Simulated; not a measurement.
A set of 12 reactions (ligand exchange), with CCSD(T)/CBS values in kJ/mol:

```json
{"reaction": "`[OH][Ta]([OH])([OH])([OH])[Cl]` + H–F → `[OH][Ta]([OH])([OH])([OH])[F]` + HCl", "ΔE": "-14.2"}
{"reaction": "`C=C([SiH3])[SiH3]` + `N[SiH](O)F` → `O[SiH](F)N[SiH3]` + `C=C[SiH3]`", "ΔE": "-48.0"}
{"reaction": "`N#[C][Ge]([F])([F])[F]` + H₂Se → `[F][Ge]([F])([F])[SeH]` + `C#N`", "ΔE": "-67.5"}
{"reaction": "`[AlH2][SiH2][SiH2][SiH3]` + `CSS` → `CSS[SiH2][SiH3]` + `[AlH2][SiH3]`", "ΔE": "-32.6"}
{"reaction": "`FC([SiH3])(Cl)Br` + `OBCO` → `OCBO[SiH3]` + `FC(Cl)Br`", "ΔE": "-87.1"}
{"reaction": "`CBBF` + `CCO` → `CBOCC` + `BF`", "ΔE": "-180.4"}
{"reaction": "`O[SiH2][CH2][SnH3]` + `C[SeH]` → `C[Se][SiH2]O` + `[CH3][SnH3]`", "ΔE": "-53.3"}
{"reaction": "`[AlH2][SiH2][SiH3]` + `[OH][AlH][SiH3]` → `[AlH2][SiH2][O][AlH][SiH3]` + SiH₄", "ΔE": "-135.0"}
{"reaction": "`O[SiH2]SBF` + CH₃OH → `COBF` + `O[SiH2]S`", "ΔE": "-78.3"}
{"reaction": "`O[SiH](F)[S][GeH3]` + `CC(O)=S` → `CC(=S)[O][GeH3]` + `O[SiH](F)S`", "ΔE": "53.1"}
{"reaction": "`[CH3][Sb]([NH2])[SiH3]` + `C=C=C(N)F` → `C=C=C(F)N[SiH3]` + `[CH3][SbH][NH2]`", "ΔE": "-20.0"}
{"reaction": "`N[SiH](O)Cl` + NH₃ → `N[SiH](N)Cl` + H₂O", "ΔE": "39.8"}
```

Computed with an electronic-structure code on PBE0-D4/def2-TZVP structures; ΔE is electronic, products minus reactants. CBS: MP2 limit from def2 TZ/QZ plus the TZ coupled-cluster correction, frozen cores. This one scheme is used for every species. Functionals use def2-TZVPP. B3LYP here is the variant with VWN-RPA as its local correlation; programs differ in this. Elements past krypton have def2 core potentials. For Br, Ge, Sb, Se, Sn, Ta outer-core shells are correlated without core-valence functions, which leaves a few kJ/mol of doubt a bond. Scalar relativity is left out up to krypton. Each species was taken in one conformer, which may not be the lowest. Close contacts that the SMILES don't draw, and that count in the energies: H···Al 2.01 Å in `[AlH2][SiH2][SiH2][SiH3]`; H···Al 1.82 Å in `[AlH2][SiH2][O][AlH][SiH3]`.

**Question.** Give the mean, mean absolute and largest difference (level minus CCSD(T)/CBS, kJ/mol) for: PBE-D4, B3LYP-D4, ωB97M-V, PBE, r2SCAN, PBE0, MP2/def2-TZVPP, SCS-MP2/def2-TZVPP, CCSD/def2-TZVPP, CCSD(T)/def2-TZVPP, SCS-MP2/def2-QZVPP, HF/CBS(def2), MP2/CBS(def2), CCSD/CBS(def2). (Estimate.)

**Answer.** The calculation gave: 
| level | mean | mean absolute | largest |
| --- | --- | --- | --- |
| PBE-D4 | 6.0 | 8.3 | 16.9 |
| B3LYP-D4 | -1.1 | 3.0 | 8.9 |
| ωB97M-V | -1.4 | 2.9 | -9.3 |
| PBE | 6.1 | 8.7 | 16.0 |
| r2SCAN | 0.6 | 4.5 | 10.2 |
| PBE0 | 4.2 | 6.0 | 12.6 |
| MP2/def2-TZVPP | -1.3 | 3.6 | -9.3 |
| SCS-MP2/def2-TZVPP | -3.1 | 5.6 | -10.2 |
| CCSD/def2-TZVPP | -1.2 | 5.3 | -10.0 |
| CCSD(T)/def2-TZVPP | -0.2 | 3.3 | 9.3 |
| SCS-MP2/def2-QZVPP | -3.1 | 4.4 | -11.4 |
| HF/CBS(def2) | -8.1 | 16.4 | -40.1 |
| MP2/CBS(def2) | -1.1 | 3.9 | 9.5 |
| CCSD/CBS(def2) | -1.0 | 2.6 | 6.6 |

The largest T1 diagnostic in the set is 0.018, for `[OH][Ta]([OH])([OH])([OH])[Cl]` (customary mark 0.02).

CCSD(T)/CBS is a level of theory with its own doubt, and the functionals carry their triple-zeta basis error, so these figures describe this set and don't rank the functionals.

Wall-clock times of runs on species here (2 to 14 atoms): PBE-D4/def2-TZVPP single point (48 runs), 0.2 to 15 s each on 2 to 4 threads, plus one NVIDIA H100 GPU for one of the runs; B3LYP-D4/def2-TZVPP single point (48 runs), 0.25 to 24 s each on 2 to 4 threads, plus one NVIDIA H100 GPU for one of the runs; B97M-V/def2-TZVPP single point (37 runs), 0.45 to 17 s each on 2 to 4 threads; wB97M-V/def2-TZVPP single point (48 runs), 0.55 to 41 s each on 2 to 4 threads, plus one NVIDIA H100 GPU for one of the runs; PBE0-D4/def2-TZVP relaxation (48 runs), 0.65 s to 2.3 min each on 2 to 4 threads, plus one NVIDIA H100 GPU for one of the runs; PBE0-D4/def2-TZVP vibrational analysis (37 runs), 0.8 s to 5 min each on 2 to 4 threads. They ran on various AMD EPYC, Arm Neoverse and Intel Xeon processors (where recorded). Some hosts and some GPUs were shared, so the times are rough. The program was a development build.
